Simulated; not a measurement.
The numbers below are computed, except where a source is named.
All-electron atom: the scandium ion Sc+ in [Ne] 3s2 3p5 3d2 4s1 (not the ground configuration).

Code: a radial shooting solver on a logarithmic mesh with Libxc functionals. Model: scalar-relativistic Kohn-Sham, TASK exchange with Perdew-Wang LDA correlation, spin-polarised, spherical densities, finite nucleus; open shells are filled with parallel spins first; meta-GGA in the generalised Kohn-Sham scheme; Fermi nuclear charge, rms radius 3.5459 fm.

Energy parts (Ry):
part                       energy
total                 -1525.18975
kinetic                1536.02555
electron-nucleus      -3610.25398
Hartree                 625.99553
exchange-correlation    -76.95685

Orbitals (lengths in bohr, moments of r in powers of bohr):
| orbital | occ. | eigenvalue (Ry) | <r^4> |
|---|---|---|---|
| 1s up | 1 | -325.6176 | 0.0001342 |
| 1s down | 1 | -325.5810 | 0.0001342 |
| 2s up | 1 | -36.25817 | 0.03473 |
| 2s down | 1 | -36.16907 | 0.03431 |
| 2p up | 3 | -29.81578 | 0.02849 |
| 2p down | 3 | -29.72593 | 0.02806 |
| 3s up | 1 | -5.02551 | 2.907 |
| 3s down | 1 | -4.68929 | 2.932 |
| 3p up | 3 | -3.35728 | 4.459 |
| 3p down | 2 | -3.01850 | 4.327 |
| 3d up | 2 | -0.88859 | 25.40 |
| 4s up | 1 | -0.81445 | 207.8 |

The highest occupied level is 4s up at -11.081 eV. The density falls to 0.001 e/bohr^3 at r = 4.25 bohr. Summed over all electrons, <r^2> = 29.72 bohr^2, which gives a Langevin (diamagnetic) susceptibility term of -23.5 x 10^-6 cm^3/mol.

Empty levels of this run are not shown, since the potential may be unsettled where no density lies.

The calculation behind this took 0.22 s (wall time) on one thread (processor not recorded).
